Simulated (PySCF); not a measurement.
Isomers of C2H4BN. All species are isolated molecules in the gas phase. One relaxed conformer stands for each flexible species; it need not be the lowest. Strings in code marks are SMILES. All members: neutral, multiplicity 1. Level: TPSSh-D3(BJ)/def2-TZVP // CAM-B3LYP-D3(BJ)/def2-TZVP (PySCF). Delta-SCF ions had no search for a lower state.  The removal energy is E(N − 1 electrons) − E(N electrons) at the parent's geometry; ε(HOMO) is measured against the vacuum level.

| species | −ε(HOMO) (eV) | vertical ionisation energy (Delta-SCF) (eV) |
|---|---|---|
| `CB=C=N` | 4.79 | 7.58 |
| `[H]/B=C/N=C` (B–C–N–C torsion 180°) | 5.83 | 8.48 |
| `[H]/N=C\C=B` (B–C–C–N torsion 180°) | 6.34 | 9.00 |
| `BN=C=C` (H–B–N–C torsion 158°) | 6.39 | 9.04 |
| `NC1=CB1` (H–N–C–C torsion 0°) | 6.48 | withheld |
| `BNC#C` (H–B–N–C torsion 0°) | 6.59 | 9.43 |
| `C=CB=N` (C–C–B–N torsion 179°) | 6.98 | 9.66 |

Fit vertical ionisation energy (Delta-SCF) = a + b·x to the 6 complete rows by least squares, with x = −ε(HOMO) in eV. Give a, b and the rms residual, and predict the withheld value.

Means of the 6 rows: x̄ = 6.1533, ȳ = 8.865 eV. Σ(x − x̄)² = 2.9281 and Σ(x − x̄)(y − ȳ) = 2.8469, so b = 0.972 and a = ȳ − b·x̄ = 2.884 eV. The rms residual is 0.073 eV. At x = 6.48 the line gives 9.18 eV. The run for `NC1=CB1` (H–N–C–C torsion 0°) gave 9.27 eV, so the line is off by 0.09 eV, within twice the rms residual.

Codes: PySCF.
